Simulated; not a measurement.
Te XV, configuration [Ar] 3d10 4s1 4p6 4d3 (not the ground configuration).

All-electron calculation, scalar-relativistic Kohn-Sham, BLYP, spin-polarised, spherical densities, finite nucleus; open shells are filled with parallel spins first (spin-orbit coupling, left out, can overturn this in heavy ions); Fermi nuclear charge, rms radius 4.7423 fm. Program: a radial shooting solver on a logarithmic mesh with Libxc functionals.

Energy parts (hartree):
part                        energy
total                  -6720.74959
kinetic                 7044.94220
electron-nucleus      -15809.30243
Hartree                 2208.59243
exchange-correlation    -164.98179

Orbitals (lengths in bohr, moments of r in powers of bohr):
| orbital | occ. | eigenvalue (hartree) | <r^4> | <r^2> | <1/r> |
|---|---|---|---|---|---|
| 1s up | 1 | -1174.441 | 2.871e-06 | 0.001048 | 55.57 |
| 1s down | 1 | -1174.424 | 2.871e-06 | 0.001048 | 55.57 |
| 2s up | 1 | -190.2446 | 0.0004915 | 0.01692 | 12.72 |
| 2s down | 1 | -190.1809 | 0.0004914 | 0.01692 | 12.72 |
| 2p up | 3 | -172.0381 | 0.0003545 | 0.01338 | 12.19 |
| 2p down | 3 | -171.9861 | 0.0003543 | 0.01338 | 12.19 |
| 3s up | 1 | -47.01885 | 0.02101 | 0.1177 | 4.565 |
| 3s down | 1 | -46.97537 | 0.02093 | 0.1175 | 4.566 |
| 3p up | 3 | -41.10206 | 0.02197 | 0.1177 | 4.346 |
| 3p down | 3 | -41.05443 | 0.02185 | 0.1175 | 4.347 |
| 3d up | 5 | -32.20578 | 0.01903 | 0.1024 | 4.117 |
| 3d down | 5 | -32.14303 | 0.01889 | 0.1021 | 4.118 |
| 4s up | 1 | -16.58720 | 0.4727 | 0.5778 | 1.958 |
| 4s down | 0 | -16.33426 | 0.4762 | 0.5789 | 1.959 |
| 4p up | 3 | -14.59813 | 0.5784 | 0.6340 | 1.836 |
| 4p down | 3 | -14.34817 | 0.5863 | 0.6370 | 1.834 |
| 4d up | 3 | -11.61847 | 0.7943 | 0.7276 | 1.652 |
| 4d down | 0 | -11.37924 | 0.8173 | 0.7356 | 1.647 |

The highest occupied level is 4d up at -316.15 eV. The configuration is held as typed, so some empty levels lie below it. The spin density at the nucleus is 571.7 e/bohr^3 (1s 1.9, 2s -2.6, 3s 0.3, 4s 572.0). The electron density at the nucleus is 2.346e+05 e/bohr^3 (large components only). Spin moment in Bohr magnetons: 4. Summed over all electrons, <r^2> = 8.653 bohr^2, which gives a Langevin (diamagnetic) susceptibility term of -6.85 x 10^-6 cm^3/mol. The density falls to 0.001 e/bohr^3 at r = 1.89 bohr.

Time and hardware: the run behind this took 0.25 s (wall time) on one thread (processor not recorded).
